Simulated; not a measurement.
Results at the PBE0-D4/def2-TZVP geometry: ideal-gas entropy at 298 K and 1 bar (rigid rotor, harmonic PBE0-D4/def2-TZVP) 408 J/(mol·K); HOMO energy (PBE/def2-TZVPP) -5.50 eV; HOMO–LUMO gap (PBE0/def2-TZVPP) 4.69 eV.

(1) Which molecule gave them?
A. `[SiH3][Si]1(Cl)P[Te]1`
B. `O=C1OC[Se]1`
C. `N=C1CS1`
D. `C=[N][Ga]([OH])[Cl]`

Results:

(1) A. The others give `C=[N][Ga]([OH])[Cl]`: 370, -5.93, 5.74; `O=C1OC[Se]1`: 303, -6.34, 5.97; `N=C1CS1`: 278, -6.09, 6.75.

Wall times of runs on species here: PBE0-D4/def2-TZVP vibrational analysis (4 runs), 51 s to 4.1 min each. They ran on 2 to 4 threads of various AMD EPYC and Arm Neoverse processors. Shared hosts; development build.
